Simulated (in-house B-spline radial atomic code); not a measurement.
Inner levels of polonium as electrons are removed. A shift is the extra binding of the orbital against the neutral atom ([Xe] 4f14 5d10 6s2 6p4). Computed with a radial B-spline atomic code at the basis-set limit: non-relativistic Hartree-Fock, average of the configuration, point nuclei.

This level leaves out relativity, spin-orbit splitting included, which matters for heavy ions.

| ion | configuration | shift of 3p (eV) | shift of 2p (eV) | shift of 3s (eV) | radius of 3p (bohr) | radius of 2p (bohr) | radius of 3s (bohr) | Σ<r²> (bohr²) |
| --- | --- | --- | --- | --- | --- | --- | --- | --- |
| Po | [Xe] 4f14 5d10 6s2 6p4 | 0 | 0 | 0 | 0.18049 | 0.06393 | 0.18959 | 81.617 |
| Po+ | [Xe] 4f14 5d10 6s2 6p3 | 8.4015 | 8.4152 | 8.4078 | 0.18049 | 0.06393 | 0.18959 | 67.314 |
| Po2+ | [Xe] 4f14 5d10 6s2 6p2 | ? | ? | ? | ? | ? | ? | ? |
| Po3+ | [Xe] 4f14 5d10 6s2 6p1 | ? | ? | ? | ? | ? | ? | ? |
| Po4+ | [Xe] 4f14 5d10 6s2 | 39.792 | 39.927 | 39.825 | 0.18049 | 0.06393 | 0.18959 | 39.933 |
| Po5+ | [Xe] 4f14 5d10 6s1 | 52.888 | 53.072 | 52.883 | 0.18049 | 0.06393 | 0.18959 | 34.361 |
| Po6+ | [Xe] 4f14 5d10 | 66.681 | 66.927 | 66.63 | 0.18049 | 0.06393 | 0.18959 | 29.382 |

(1) Fill in the row of Po2+.

(2) Fill in the row of Po3+.

Answers

(1) shift of 3p (eV): 17.939; shift of 2p (eV): 17.979; shift of 3s (eV): 17.953; radius of 3p (bohr): 0.18049; radius of 2p (bohr): 0.06393; radius of 3s (bohr): 0.18959; Σ<r²> (bohr²): 56.38.

(2) shift of 3p (eV): 28.439; shift of 2p (eV): 28.519; shift of 3s (eV): 28.462; radius of 3p (bohr): 0.18049; radius of 2p (bohr): 0.06393; radius of 3s (bohr): 0.18959; Σ<r²> (bohr²): 47.47.

Time and hardware: 7 timed runs behind this took 0.09 to 0.19 s of wall time each (median 0.12 s), on one thread (processor not recorded).
